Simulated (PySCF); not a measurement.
**Dipole response of Pa⁶⁹⁺ (protactinium, charge +69)**

[Ar] 3d4, high-spin 5D determinant. Computed with PySCF 2.14 in an uncontracted even-tempered set (17 s from 22 bohr⁻², ratio 2.5; 13 p from 29 bohr⁻², ratio 2.5; 7 d from 29 bohr⁻², ratio 2.5; 4 f from 100 bohr⁻², ratio 2.7; 3 g from 160 bohr⁻², ratio 2.7), with scalar relativity by spin-free X2C-1e. Coupled (time-dependent) response in atomic units; α is the mean over directions.

```
method  mean α (bohr³)                   α xx, yy, zz  C₆ (like pair)      S(−4)
   UHF        0.001041  0.001090, 0.001090, 0.0009446       4.366e-05  7.981e-07
  PBE0        0.001040  0.001089, 0.001089, 0.0009421       4.363e-05  7.955e-07
```

S(−4) is the Cauchy moment in α(ω) = α(0) + S(−4) ω² + …

Spin-orbit coupling is absent.

α(iu) at PBE0:

```csv
u (hartree),α(iu) (bohr³)
0,0.001040
5.00,0.001020
10.0,0.0009678
20.0,0.0008149
30.0,0.0006686
40.0,0.0005578
50.0,0.0004786
75.0,0.0003614
100,0.0002961
150,0.0002172
250,0.0001307
```

A single London oscillator, α(iu) = α/(1 + u²/ω²), gives C₆ = (3/4) ω α². Matching the computed C₆ needs ω = 4 × 4.363e-05 / (3 × 0.001040²) = 53.8 hartree.

For an ion, C₆ is the dispersion term alone; charge-induced terms of lower order in 1/R come first.

The components differ because the open shell of this determinant is not spherical; for a pure term their mean is the scalar polarisability.

Spin-orbit coupling is strong in this species (close to jj coupling), so the high-spin LS determinant is a model state, not a physical level.
